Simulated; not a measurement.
## Cost against result

Saddle point of CH₇BO₃, closed shell (BH₃O₃ ([OH][B]([OH])[OH]) + CH₄ → CH₅BO₂ ([CH3][B]([OH])[OH]) + H₂O; bonds formed: B1–C6, O2–H5; bonds broken: B1–O2, H5–C6), PBE0-D4/def2-TZVP structure:

```csv
atom,x (Å),y (Å),z (Å)
B1,-0.0959,-0.4824,0.2378
O2,1.4582,-0.6141,-0.1098
O3,-0.3552,-0.5263,1.6036
O4,-0.8403,-1.3368,-0.5787
H5,0.8856,0.3725,-0.4906
C6,-0.2425,1.2201,-0.4204
H7,1.5357,-1.2792,-0.8040
H8,0.3392,-0.1413,2.1387
H9,-1.4140,-1.8912,-0.0465
H10,0.2006,2.0309,0.1626
H11,-0.1608,1.4457,-1.4891
H12,-1.3104,1.2022,-0.2037
```

Barriers are electronic and count from the start structure reached by relaxing down the imaginary mode.

Computed with an electronic-structure code (basis: as named in each row); correlated methods freeze the cores. B3LYP uses VWN-RPA correlation. Extrapolation: Hartree–Fock as exp(−7.88 √X), correlation as X^−2.97.

Times are rough, for one single point on 8 threads of a shared host (AMD EPYC 9R45).

The estimate by CCSD(T) at an estimated basis limit (MP2 extrapolated from triple and quadruple zeta, plus CCSD(T) − MP2 in triple zeta) is 290.1 kJ/mol.

```csv
method,basis,time (s),barrier (kJ/mol),method less estimate
HF,STO-3G,under 1,426.7,136.5
PBE-D4,STO-3G,under 1,290.6,0.5
SPW92,def2-SVP,under 1,195.7,-94.4
B3LYP-D4,6-31G,under 1,293.2,3.1
PBE-D4,def2-SVP,under 1,240.1,-50.1
PBE0-D4,def2-SVP,under 1,259.6,-30.5
SPW92,def2-TZVPP,under 1,210.3,-79.8
PBE-D4,def2-TZVPP,under 1,252.8,-37.4
BLYP-D4,def2-TZVPP,under 1,283.2,-6.9
PBE0-D4,def2-TZVPP,under 1,269.3,-20.8
B3LYP-D4,def2-TZVPP,under 1,294.2,4.0
BHLYP-D4,def2-TZVPP,under 1,315.5,25.4
CAM-B3LYP-D4,def2-TZVPP,under 1,293.6,3.5
wB97M-V,def2-SVP,under 1,267.3,-22.8
r2SCAN-D4,def2-TZVPP,under 1,269.2,-21.0
r2SCAN0-D4,def2-TZVPP,under 1,279.5,-10.6
B2PLYP,def2-TZVPP,1,296.6,6.4
PBE-QIDH,def2-TZVPP,1,280.2,-10.0
CCSD(T),def2-SVP,1,301.7,11.6
RPA on PBE,def2-TZVPP,1,287.7,-2.4
B97M-V,def2-TZVPP,2,292.3,2.2
wB97X-V,def2-TZVPP,2,284.4,-5.7
wB97M-V,def2-TZVPP,2,281.5,-8.6
MP2,def2-QZVPP,6,281.0,-9.1
CCSD(T),def2-TZVPP,29,288.9,-1.2
```

All methods are single points on the PBE0-D4 structures.

The T1 diagnostic stays at or below 0.012.

Labels in which every atom is bracketed show which atoms are joined, not bond orders.
